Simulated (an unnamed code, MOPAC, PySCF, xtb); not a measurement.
Pair of molecules: HF (SMILES F) (first 2 atoms) with C3H6O (SMILES CC(C)=O); geometry from B3LYP-D3(BJ)/def2-TZVP, rigid monomers moved along the line of their centres of mass till H2···O6 is 2.27 Å.
(charge 0, multiplicity 1):
```xyz
12

F      0.54772    -0.26638     0.36995
H     -0.02770    -0.29931     1.12957
C      1.19625     0.04921     4.19603
C     -0.28804    -0.19367     4.22328
C     -0.95216    -0.26491     5.57059
O     -0.94224    -0.32647     3.20340
H      1.38748     1.07889     4.51229
H      1.70273    -0.60030     4.91261
H      1.59819    -0.09728     3.19662
H     -2.03352    -0.28216     5.46087
H     -0.62463    -1.17469     6.08159
H     -0.64589     0.57636     6.19568
```

Monomers are frozen at their geometry in the pair; levels with a basis set take the counterpoise correction.

Frozen-core correlation. Rows in 6-31G* carry no dispersion term and start afresh at each structure (6-31G* with six Cartesian d functions). The state that PM6 reach isn't checked.

Programs: unnamed code; MOPAC for PM6 (differences of heats of formation); PySCF for 6-31G* rows, the dispersion terms; xtb for the GFN methods. Each number belongs to the level named beside it.

```csv
level,interaction energy (kcal/mol)
GFN-FF,-8.22
PM6,-3.91
HF/6-31G*,-7.04
r2SCAN-D3(BJ)/def2-TZVPPD,-7.86
r2SCAN-D4/def2-TZVPPD,-7.83
PBE0/def2-TZVPPD,[?]
wB97X-V/def2-TZVPPD,-7.70
wB97M-V/def2-TZVPPD,-7.60
MP2/aug-cc-pVDZ,-7.00
```

Task: Fill in the missing entries.

Result: 
- PBE0/def2-TZVPPD, interaction energy (kcal/mol): -7.34
